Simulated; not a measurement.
The numbers below are computed, except where a source is named.
Ac77+, 12 electrons, occupied as [Ne] 3s2. Code: a radial shooting solver on a logarithmic mesh with Libxc functionals. Model: scalar-relativistic Kohn-Sham, LDA (Slater exchange, Perdew-Wang correlation), spin-polarised, spherical densities, finite nucleus; Fermi nuclear charge, rms radius 5.6697 fm.

Normalised radial functions P(r) = r R(r), r in bohr:

```
   r/bohr * 1s (the largest magnitude, 7.34, reaches the edge; | marks zero)
0.0007777 |                 *
0.0009653 |                   *
 0.001188 |                      *
 0.001475 |                          *
 0.001831 |                              *
 0.002272 |                                  *
 0.002797 |                                      *
 0.003472 |                                          *
 0.004309 |                                               *
 0.005305 |                                                  *
 0.006584 |                                                     *
 0.008171 |                                                      *
  0.01006 |                                                      *
  0.01249 |                                                   *
   0.0155 |                                              *
  0.01923 |                                       *
  0.02368 |                               *
  0.02939 |                      *
  0.03648 |             *
  0.04491 |       *
  0.05574 |   *
  0.06917 |*
  0.08517 *
   0.1057 *
   0.1312 *
   0.1628 *
   0.2005 *
   0.2488 *
   0.3088 *
   0.3802 *
   0.4718 *
```

1s: eigenvalue -114401 eV, 0 radial nodes, <r> = 0.0143 bohr, 90 % of the charge inside 0.0264 bohr.

Time and hardware: the run behind this took 0.14 s of wall time on one thread of Arm Neoverse N1. The host was shared with other jobs, which can slow a run.
